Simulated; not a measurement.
Ni IV, 25 electrons, occupied as [Ne] 3s2 3p5 3d8 (not the ground configuration).

Method: Dirac Kohn-Sham, BLYP, spin-unpolarised, spherical densities, point nucleus; open shells are shared between the two j in proportion to 2j + 1; computed with a radial shooting solver on a logarithmic mesh with Libxc functionals.

Energy parts (eV):
part                      energy
total                 -41258.591
kinetic                41929.015
electron-nucleus      -98114.415
Hartree                16624.441
exchange-correlation   -1697.631

Orbitals (lengths in bohr, moments of r in powers of bohr):
orbital     occ.  eigenvalue (eV)  <1/r>     <r^2>  small-component weight
1s1/2          2        -8258.587  28.10  0.003934                1.02e-02
2s1/2          2        -1023.926  6.100   0.07071                1.91e-03
2p1/2          2        -899.1738  6.055   0.05575                1.90e-03
2p3/2          4        -881.6334  5.929   0.05732                1.87e-03
3s1/2          2        -151.4016  1.938    0.6221                4.27e-04
3p1/2    1.66667        -113.1405  1.814    0.6818                3.85e-04
3p3/2    3.33333        -110.8711  1.785    0.6988                3.77e-04
3d3/2        3.2         -48.0602  1.467     1.004                2.70e-04
3d5/2        4.8         -47.7857  1.460     1.013                2.68e-04

The highest occupied level is 3d5/2 at -47.786 eV. Summed over all electrons, <r^2> = 13.27 bohr^2, which gives a Langevin (diamagnetic) susceptibility term of -10.5 x 10^-6 cm^3/mol.

Cost: the calculation behind this needed 0.1 s on one thread (processor not recorded).
